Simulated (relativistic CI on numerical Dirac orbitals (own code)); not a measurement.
# Energy levels of Md7+

Calculated at this level of theory: Dirac-Coulomb-Breit CI, KLI orbitals optimised for each configuration, model QED, unscaled Slater integrals (own radial code, finite nucleus).

Configurations in the expansion (outside the closed core [Xe] 4f14 5d10): 5f⁸6s²6p⁶, 5f⁹6s²6p⁵, 5f⁷6s²6p⁶7s, 5f⁹6s6p⁶, 5f⁹6p⁶7s. Levels of other configurations are missing.

```
No.  Configuration  Term   J  E (cm⁻¹)   %  Next component (%)  Landé g
 41      5f⁸6s²6p⁶    ⁵K   5   50525.8  24               19 ³I    0.948
 42      5f⁸6s²6p⁶    ⁵K   9   50621.2  34               28 ⁵L    1.147
 43    5f⁹(6H°)6p⁵    ⁷I   8   50893.9  33     13 5f⁸6s²6p⁶ ⁵K    1.183
 44      5f⁸6s²6p⁶    ⁵H   6   51285.8  38               13 ³H    1.139
 45      5f⁸6s²6p⁶    ⁵D   3   51356.5  27               18 ³D    1.258
 46      5f⁸6s²6p⁶    ⁵G   5   51602.8  25               22 ³G    1.147
 47      5f⁸6s²6p⁶    ³O  10   51709.9  30               24 ⁵L    1.028
 48      5f⁸6s²6p⁶    ⁵H   3   52100.7  51               20 ⁵G    0.718
 49    5f⁹(6F°)6p⁵    ⁷F   6   52367.3  25               24 ⁵G    1.340
 50      5f⁸6s²6p⁶    ⁵D   4   53072.0  26               18 ⁵G    1.182
 51    5f⁹(4F°)6p⁵    ⁵F   5   53421.7  23               20 ⁵G    1.259
 52      5f⁸6s²6p⁶    ⁵F   1   53727.6  30               22 ⁵D    1.247
 53      5f⁹6s²6p⁵    ⁵H   7   54321.9  14     13 5f⁸6s²6p⁶ ⁵I    1.209
 54      5f⁸6s²6p⁶    ⁵K   6   55163.9  24               19 ⁵L    0.996
 55      5f⁸6s²6p⁶    ⁵P   3   56170.8  17               14 ⁵G    1.212
 56      5f⁸6s²6p⁶    ⁵I   5   56517.3  24               21 ⁵H    1.012
 57      5f⁸6s²6p⁶    ⁵D   1   57193.8  45               23 ³P    1.605
 58      5f⁸6s²6p⁶    ⁵F   2   57215.2  24               15 ⁵P    1.140
 59      5f⁸6s²6p⁶    ⁵I   6   57682.5  25               18 ⁵H    1.093
 60      5f⁸6s²6p⁶    ³O  11   58147.8  50               45 ³N    1.048
 61    5f⁹(6H°)6p⁵    ⁷I   7   58184.4  20     15 5f⁸6s²6p⁶ ⁵I    1.198
 62      5f⁸6s²6p⁶    ³M   8   58333.7  31               25 ¹L    1.031
 63    5f⁹(6H°)6p⁵    ⁷G   5   58434.9  26               19 ⁷F    1.359
 64      5f⁸6s²6p⁶    ³O  12   58649.9  75               24 ¹Q    1.062
 65      5f⁸6s²6p⁶    ⁵D   0   58789.9  55               35 ³P         
 66    5f⁹(6F°)6p⁵    ⁷G   7   58882.8  30               11 ⁵H    1.237
 67    5f⁹(4F°)6p⁵    ³D   3   59233.0  30               14 ⁵D    1.262
 68      5f⁸6s²6p⁶    ³N   9   59349.7  31               27 ³M    1.025
 69    5f⁹(6H°)6p⁵    ⁷H   6   59835.9  23               16 ⁵G    1.250
 70      5f⁸6s²6p⁶    ⁵G   4   60024.7  23               15 ³G    1.119
 71      5f⁸6s²6p⁶    ⁵H   7   60364.7  21     20 5f⁹6s²6p⁵ ⁷H    1.226
 72      5f⁸6s²6p⁶    ³P   2   60843.3  25               15 ⁵G    1.208
 73      5f⁸6s²6p⁶    ⁵G   4   60851.2  14     13 5f⁹6s²6p⁵ ⁷G    1.213
 74      5f⁸6s²6p⁶    ³F   3   60997.8  31               22 ¹F    1.001
 75    5f⁹(6H°)6p⁵    ⁵G   5   61585.1  36               30 ⁷G    1.241
 76    5f⁹(2K°)6p⁵    ³L   9   61588.8  24               21 ⁵K    1.150
 77      5f⁸6s²6p⁶    ⁵K   6   61646.1  25               16 ¹I    1.035
 78      5f⁸6s²6p⁶    ⁵F   4   61686.0  16               12 ³H    1.154
 79      5f⁸6s²6p⁶    ³P   1   62617.2  26               26 ⁵D    1.517
 80    5f⁹(6H°)6p⁵    ⁷G   4   62637.7  16               14 ³F    1.272
 81    5f⁹(6F°)6p⁵    ⁵G   6   63171.4  27               12 ⁷F    1.222
 82    5f⁹(6H°)6p⁵    ⁷G   3   63501.7  32               15 ⁵F    1.195
 83      5f⁸6s²6p⁶    ³M  10   63526.5  56               16 ³N    1.087
 84      5f⁸6s²6p⁶    ³I   7   63678.9  19               17 ⁵I    1.079
 85    5f⁹(6F°)6p⁵    ⁵F   5   63762.0  17     16 5f⁸6s²6p⁶ ⁵H    1.222
 86    5f⁹(6F°)6p⁵    ⁷F   4   64109.8  25               13 ³F    1.339
 87    5f⁹(6H°)6p⁵    ⁷G   6   64339.1  17               14 ⁵I    1.206
 88    5f⁹(6F°)6p⁵    ⁵F   5   64422.4  16     12 5f⁸6s²6p⁶ ³G    1.239
 89    5f⁹(4D°)6p⁵    ³D   1   64488.2  28               15 ¹P    1.015
 90      5f⁹6s²6p⁵    ⁵I   7   64536.8  13               13 ³I    1.155
 91      5f⁸6s²6p⁶    ⁵H   3   64913.8  23               19 ³G    0.935
 92      5f⁸6s²6p⁶    ³K   7   65020.6  20               16 ⁵H    1.101
 93      5f⁸6s²6p⁶    ⁵G   2   65086.8  20               19 ³F    0.892
 94      5f⁹6s²6p⁵    ⁵D   2   65462.4  15               14 ⁵P    1.412
 95      5f⁸6s²6p⁶    ³H   5   65833.9  37               20 ³I    1.073
 96      5f⁸6s²6p⁶    ³K   8   65843.7  43               26 ³L    1.057
 97      5f⁸6s²6p⁶    ³G   4   66395.6  16               16 ⁵F    1.240
 98    5f⁹(4M°)6p⁵    ⁵M  11   66494.3  62               16 ³N    1.140
 99      5f⁸6s²6p⁶    ³F   4   66726.0  21               17 ³H    1.117
100      5f⁸6s²6p⁶    ³M   9   66772.7  45               22 ³L    1.047
101    5f⁹(4K°)6p⁵    ⁵L  10   66828.6  48               23 ⁵M    1.140
102    5f⁹(6H°)6p⁵    ⁷G   2   66835.5  52               22 ⁵F    0.916
103    5f⁹(6H°)6p⁵    ⁵G   4   67094.3  20     11 5f⁸6s²6p⁶ ³G    1.101
104      5f⁸6s²6p⁶    ³K   6   67138.7  32               10 ³H    1.075
105      5f⁸6s²6p⁶    ³I   5   67207.9  12     11 5f⁹6s²6p⁵ ⁵H    1.069
106    5f⁹(6H°)6p⁵    ⁷G   1   67309.1  40               21 ⁵F    0.117
107      5f⁸6s²6p⁶    ⁵G   3   68175.4  24               14 ⁵F    1.145
108      5f⁸6s²6p⁶    ³K   7   68374.1  37               20 ³I    1.044
109    5f⁹(6F°)6p⁵    ⁷F   3   68909.2  21               18 ⁷G    1.362
110      5f⁸6s²6p⁶    ³D   1   68936.7  39     15 5f⁹6s²6p⁵ ⁷G    0.497
```

Energies count from the lowest computed level. Percentages are summed over parent terms; the parents shown are those of the largest component, closed shells are left out there.

The mean weight of the leading LS term, summed over parents, in these 70 levels is 29 %, and that of the leading jj configuration (from the same eigenvectors) 50 %, so jj coupling describes them better and the LS labels are nominal.

At this charge configurations can still be misplaced by up to about 7 % of their energy. Terms inside the open d or f shell come out 10 to 20 % too wide with unscaled integrals. Levels and lines within the n = 5 or 6 shells can be off by up to 10 % or somewhat more, and those that change n by about 2 %, since core polarisation is missing. Levels that differ in their count of f electrons can be misplaced by several ten thousand cm⁻¹, since the correlation energy of f electrons is missing or only estimated; rates across such gaps can be off by orders of magnitude.

LS names give the leading component of a level, which can be under half, so a name can repeat, a term be missing and a line seem to break the LS rules.

Cost: the calculation behind this took 2.5 s (wall time) on one thread (processor not recorded).
